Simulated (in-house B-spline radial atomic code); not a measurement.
**BLYP excitations of Rn IX (Rn8+)**

Method: BLYP. Computed with a B-spline radial code for spherical atoms: linear response of the closed shell [Xe] 4f14 5d10 with the functional's adiabatic kernel; scalar-relativistic (spin-free one-electron X2C), finite nucleus, no spin-orbit coupling, no double excitations, S, P, D and F terms only; shells from n = 3 respond. Only terms of natural parity with L up to 3 were computed.

Spin-orbit coupling is strong here, so these LS terms don't match observed levels.

Command:
```bash
python run_td.py task.json out
```
Settings (radii: box in bohr, nucleus in fm):
```
Z                        86
electrons                78
configuration            [Xe] 4f14 5d10
hamiltonian              x2c
method                   b88,lyp
box_radius               11.59
rms_radius               5.6915
intervals                68
```

Time taken, with all properties: 3.2 s on 1 thread of AMD EPYC 9R14 (Zen 4), with other jobs on the host.

The lowest states, in the order of their Tamm-Dancoff energies; the method's threshold (minus the highest occupied level) is 146.16 eV. Labels give the largest channel, * marks a mixed state, and oscillator strengths are full-response dipole values. Semilocal kernels can invert the small singlet-triplet splittings of Rydberg terms. Energies in eV:

| state | full response | Tamm-Dancoff | oscillator strength |
| --- | --- | --- | --- |
| 5d → 6s 3D | 33.42 | 33.44 | - |
| 5d → 6s 1D | 34.73 | 34.76 | - |
| 5d → 6p 3P | 53.52 | 53.55 | - |
| 5d → 6p 3F | 53.74 | 53.76 | - |
| 5d → 6p 1F | ? | ? | - |
| 5d → 6p 1P | 55.82 | 55.91 | 1.15 |
| 5d → 5f 3P | 69.95 | 70.00 | - |
| 5d → 5f 3F | 70.90 | 70.93 | - |
| 5d → 5f 1F | 73.08 | 73.12 | - |
| 5d → 6d 3S | 77.74 | 77.77 | - |
| 5d → 6d 3D | 78.44 | 78.45 | - |
| 5d → 6d 1D | 79.17 | 79.19 | - |
| 5d → 5f 1P | 83.00 | 84.43 | 8.02 |
| 5d → 6d 1S | 84.02 | 84.52 | - |
| 5d → 7s 3D | 86.11 | 86.11 | - |
| 5d → 7s 1D | 86.44 | 86.45 | - |
| 5d → 7p 3P | 94.96 | 94.97 | - |
| 5d → 7p 3F | 95.00 | 95.00 | - |
| 5d → 7p 1F | 95.24 | 95.24 | - |
| 5d → 7p 1P | 95.68 | 95.72 | 0.395 |
| 5d → 6f 3P | ? | ? | - |
| 5d → 6f 3F | 102.38 | 102.39 | - |

Question: Where does 5d → 6f 3P lie?

Answer: At 102.21 eV in full response, 102.21 eV in Tamm-Dancoff.

Question: Where does 5d → 6p 1F lie?

Answer: At 54.54 eV in full response, 54.55 eV in Tamm-Dancoff.

Question: How large is the singlet-triplet splitting of 5d → 6s (D terms) in Tamm-Dancoff?

Answer: 1.32 eV, from the unrounded values.

Question: What polarisabilities and dispersion coefficient does the method give?

Answer: Dipole 1.537 bohr³, quadrupole 2.382 bohr⁵, C6 5.821 hartree·bohr⁶ for two such species.
